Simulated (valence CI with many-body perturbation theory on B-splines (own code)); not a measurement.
# Bh84+ in brief

Method: valence CI with perturbative core correlation (CI+MBPT): five valence electrons over a frozen Dirac-Fock core [Ar], a basis of 7 s, 7 p, 8 d, 6 f, 4 g, 1 h functions for each j, with the one-electron correlation potential Σ1 (screened to all orders), the two-electron term Σ2, the three-electron term Σ3, Breit, model QED; selected single and double excitations, second order for the rest (own B-spline code, finite nucleus).

No measured spectrum was set against this ion. As an estimate, large intervals hold to a few tenths of a per cent, small ones and those within an open d or f shell to about a per cent. The list stops below the first excitations out of the core. Only levels of the ground parity were solved; by the run's estimate the other parity begins above the list, which can be wrong where configurations are misplaced.

Levels are named by their leading jj configuration (3d3/2^4 stands for four electrons in 3d with j = 3/2), which in mixed levels can hold well under half, so a name can repeat and another be missing.

Rates and lifetimes use the calculated energies. Strong lines usually hold to 10 to 20 %, long lifetimes can be off by a factor of two.

Question: What is the ground level?

Answer: (3d3/2^4 3d5/2) J=5/2, composition 29 % 3d⁵ ²D + 21 % 3d⁵ ²F + 21 % 3d⁵ ⁴P, g = 1.193.

Question: What is the ionisation energy?

Answer: 11979 eV; NIST lists 11980 ± 200 eV (theoretical).

Question: How well does LS coupling describe the low levels?

Answer: Among the lowest 6 levels the leading LS term, summed over configurations, holds 35 % on average. For single configurations the figures are 35 % in LS and 100 % in jj coupling. Terms mix most in the J = 5/2 level at 3087.9 × 10³ cm⁻¹, where the leading one holds 27 %.

Run time: the run behind this took 75 s (wall time) on one thread of Arm Neoverse V1. The host was shared, so the time is rough.
